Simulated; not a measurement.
Relaxation path of O4W (start arrangement: zigzag chain, atoms in the order O-O-W-O-O). Calculation: PBE0-D3(BJ)/def2-TZVP with def2 ECPs, restricted as run.

```xyz
5

O     -0.3607     0.0000    -3.1379
O      0.5410     0.0000    -1.5689
W     -0.3607     0.0000     0.0000
O      0.5410     0.0000     1.5689
O     -0.3607     0.0000     3.1379
```
Charge 0, spin multiplicity 1.

Energy above the end point at the optimiser's evaluations (trial steps that it rejected included):

```tsv
evaluation	kcal/mol
1	178.42
2	144.37
4	101.28
5	83.14
7	50.71
8	30.30
10	12.20
11	9.35
13	3.57
14	0.22
16	0.00
17	0.00
```

Distances along the way (Å):

```csv
evaluation,O1–O2,O1–W3,W3–O5,O4–O5
1,1.81,3.14,3.14,1.81
4,1.24,2.56,2.56,1.24
7,1.48,2.21,2.21,1.48
10,1.45,1.85,1.85,1.45
13,1.49,1.88,1.87,1.49
17,1.45,1.89,1.89,1.45
```

Outcome: the atoms rearrange to a network that is planar, 6 bonds (4 O with 2 neighbours, 1 W with 4 neighbours); minimum (C2v). Spin–orbit coupling is left out, which matters for heavy atoms. The multiplicity was held at 1; other spin states were not compared, and one may lie lower. Another start of this set ends 106.2 kcal/mol lower at this level (three-dimensional, 5 bonds (2 O with 1 neighbour, 2 O with 2 neighbours, 1 W with 4 neighbours); C2v).
